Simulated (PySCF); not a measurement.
Excitations are Tamm–Dancoff values on a coarser integration grid. The basis has no diffuse functions, so Rydberg states are missing or too high.

H₂B₃N (charge 0, multiplicity 1)

The numbers are results of ωB97X-D3(BJ)/def2-TZVP // B3LYP-D3(BJ)/def2-TZVP (PySCF 2.14.0), not measurements. In this run the bonds changed from the drawn structure B1=BNB1.

```json
{
 "HOMO": "-8.07 eV",
 "dipole_moment": "4.15 D",
 "LUMO": "-0.74 eV",
 "HOMO–LUMO gap": "7.33 eV",
 "S1 excitation (TDA)": "1.77 eV",
 "S1 oscillator strength": "0.038",
 "brightest of the four lowest singlets (TDA)": "4.54 eV",
 "T1 excitation (TDA)": "0.28 eV",
 "S1–T1 gap (TDA)": "1.49 eV",
 "vertical ionisation energy (Delta-SCF)": "7.83 eV",
 "total_energy": "-130.4566 Ha",
 "cost": "around 110 core-seconds (rough)"
}
```

Bonded distances (Å): B1–B2 1.605, B1–B4 1.772, B2–N3 1.376, B2–B4 1.717, N3–B4 1.464, N3–H5 1.009, B4–H6 1.181. Angles (°): B2–B1–B4 60.9, B1–B2–N3 113.1, B1–B2–B4 64.3, N3–B2–B4 55.1, B2–N3–B4 74.3, B2–N3–H5 141.0, B4–N3–H5 139.6, B1–B4–B2 54.8, B1–B4–N3 100.3, B1–B4–H6 130.6, B2–B4–N3 50.5, B2–B4–H6 166.6, N3–B4–H6 128.6.
Charge 0, spin multiplicity 1.
